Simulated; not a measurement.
Xe3+, 51 electrons, occupied as [Kr] 4d10 5s2 5p2 6s1 (not the ground configuration). Method: scalar-relativistic Kohn-Sham, MS2 meta-GGA, spin-polarised, spherical densities, finite nucleus; open shells are filled with parallel spins first (spin-orbit coupling, left out, can overturn this in heavy ions); meta-GGA in the generalised Kohn-Sham scheme; Fermi nuclear charge, rms radius 4.7859 fm; computed with a radial shooting solver on a logarithmic mesh with Libxc functionals.

Radial electron density D(r) = 4 pi r^2 rho(r):

```
   r/bohr * D(r) (the largest magnitude, 91.4, reaches the edge; | marks zero)
 0.001689 |  *
 0.001951 |   *
 0.002271 |    *
 0.002644 |     *
 0.003053 |       *
 0.003555 |         *
 0.004138 |           *
 0.004779 |              *
 0.005564 |                 *
 0.006477 |                     *
  0.00748 |                        *
 0.008708 |                            *
  0.01014 |                                *
  0.01171 |                                    *
  0.01363 |                                       *
  0.01587 |                                         *
  0.01832 |                                         *
  0.02133 |                                         *
  0.02483 |                                       *
  0.02868 |                                      *
  0.03339 |                                    *
  0.03887 |                                    *
  0.04489 |                                      *
  0.05226 |                                          *
  0.06084 |                                               *
  0.07026 |                                                    *
   0.0818 |                                                      *
  0.09523 |                                                    *
     0.11 |                                               *
    0.128 |                                          *
    0.149 |                                      *
   0.1721 |                                       *
   0.2004 |                                           *
   0.2333 |                                             *
   0.2694 |                                           *
   0.3136 |                                   *
   0.3651 |                        *
   0.4217 |                 *
   0.4909 |              *
   0.5715 |                *
     0.66 |                 *
   0.7684 |                *
   0.8945 |            *
    1.033 |        *
    1.203 |     *
      1.4 |   *
    1.617 |  *
    1.882 | *
    2.191 |*
    2.531 |*
    2.946 *
     3.43 *
    3.961 *
    4.611 *
    5.368 *
      6.2 *
    7.217 *
    8.402 *
```

D(r) has 4 maxima, at r = 0.0186, 0.0825, 0.237, 0.676 bohr, and minima at 0.0362, 0.155, 0.491 bohr, inside which lie 1.98, 11.15, 28.90 electrons.

Cost: the run behind this took 0.37 s of wall time on one thread (processor not recorded).
